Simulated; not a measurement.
A structure relaxed at PBE0-D4/def2-TZVP, charge 0, multiplicity 1:

Cartesian coordinates in Å:
```
N -0.5324 0.6145 1.2080
C -0.6765 -0.1412 0.0380
F -1.3547 0.5783 -1.0062
In 1.2479 -0.6861 -0.8487
H -1.4097 0.8878 1.6353
H 0.0672 1.4210 1.1074
H -1.3243 -0.9965 0.2381
H 1.5293 -2.2317 -1.5542
H 2.4532 0.5540 -0.8178
```

Task: Give its formula and SMILES.

Result: CH5FInN, `N[CH](F)[InH2]`.

Task: Summarise the bond lengths by kind.

Result: 1 × C–N 1.400 Å; 2 × H–N 1.010 to 1.013 Å; 1 × C–F 1.438 Å; 1 × C–In 2.188 Å; 1 × C–H 1.091 Å; 2 × H–In 1.722 to 1.730 Å.

Computed with an electronic-structure code.

Wall times of runs on this molecule (9 atoms): PBE0-D4/def2-TZVP relaxation, 32 s; PBE0-D4/def2-TZVP vibrational analysis, 1.7 min. They ran on 4 threads of Arm Neoverse V1. The hosts were shared, and the program was a development build.
